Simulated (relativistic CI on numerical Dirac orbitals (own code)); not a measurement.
# Og⁵⁴⁺: sensitivity of the levels to the model

Base calculation: Dirac-Coulomb-Breit CI, separate exchange-only KLI orbitals for each configuration, model QED, unscaled Slater integrals.

CI space (outside the closed core [Kr] 4d10): 4f14 5s2 5p2, 4f14 5s2 5p 5d, 4f14 5s 5p3, 4f14 5s2 5d2, 4f14 5p4, 4f14 5s2 5p 5f, 4f14 5s 5p2 5d, 4f14 5s2 5p 5g, 4f14 5s2 5f2, 4f14 5s 5p2 5f, 4f14 5p2 5d2, 4f12 5s2 5p4, 4f14 5s2 5d 5f, 4f14 5s 5p2 5g, 4f14 5s2 5p 6s, 4f14 5s2 5g2, 4f13 5s2 5p3, 4f14 5s 5p 5d2, 4f14 5s2 5d 6s, 4f14 5p3 5d, 4f13 5s 5p4, 4f14 5p2 5f2, 4f14 5s2 5d 5g, 4f14 5s2 5p 6p, 4f14 5s 5p 5d 5f, 4f14 5s2 5f 6s, 4f14 5p3 5f, 4f14 5s2 5f 5g, 4f14 5p2 5g2, 4f14 5s 5p 5d 6s, 4f13 5s2 5p 5d2, 4f14 5s2 5p 6d, 4f14 5s2 6s2, 4f14 5s 5p2 6s, 4f14 5p3 6s, 4f13 5s2 5p2 5d. Levels of other configurations are missing.

The lowest level and the first level of each name with at least 55 % of one term (blank where a level has no safe partner in the second run):

| Level | Base (eV) | Shift (eV) |
| --- | --- | --- |
| 4f14 5s2 5p2 3P_0 | 0.00 | 0.00 |
| 4f14 5s2 5p2 3P_1 | 386.74 | 0.00 |
| 4f14 5s2 5p2 1D_2 | 390.38 | 0.00 |
| 4f14 5s2 5p 5d 3F°_2 | 576.96 | +0.27 |
| 4f14 5s2 5p2 1S_0 | 789.26 | 0.00 |
| 4f14 5s2 5p 5f 3G_3 | 877.13 | +0.35 |
| 4f14 5s 5p3 3D°_3 | 902.59 | +0.24 |
| 4f14 5s 5p3 3P°_0 | 907.24 | +0.24 |
| 4f14 5s 5p3 1D°_2 | 916.16 | +0.24 |
| 4f13 5s2 5p3 3D_1 | 967.48 | +1.04 |
| 4f14 5s2 5p 5d 3P°_0 | 979.15 | +0.27 |
| 4f14 5s2 5p 5d 3P°_1 | 979.75 | +0.27 |
| 4f14 5s2 5p 5d 3F°_4 | 1030.08 | +0.27 |
| 4f14 5s2 5p 6s 3P°_0 | 1031.59 | +0.88 |
| 4f14 5s2 5p 6s 3P°_1 | 1032.49 | +0.88 |
| 4f14 5p4 3P_2 | 1042.16 | +0.42 |
| 4f14 5s2 5p 5d 3D°_3 | 1047.81 | +0.27 |
| 4f14 5p4 1S_0 | 1050.34 | +0.43 |
| 4f14 5s2 5p 5d 1P°_1 | 1050.84 | +0.28 |
| 4f14 5s 5p2 5d 5D_0 | 1080.16 | +0.47 |
| 4f14 5s2 5p 6p 3D_1 | 1095.92 | +0.85 |
| 4f14 5s 5p2 5d 3F_2 | 1099.28 |  |

At this charge energies of transitions that change n are usually good to better than 1 %, and those within a shell (Δn = 0) to a few per cent.

Task: One thing was changed in a second run, which moved the levels as shown. Which?
A. QED terms removed
B. configuration mixing switched off
C. Breit term removed
D. P86 correlation estimate

Result: D. P86 correlation estimate. A correlation estimate moves all levels of a configuration together before mixing; mixed levels move by a weighted share.

LS names give the leading component of a level, which can be under half, so a name can repeat, a term be missing and a line seem to break the LS rules.

Two timed runs behind this took 2.7 s of wall time each, on one thread (processor not recorded).
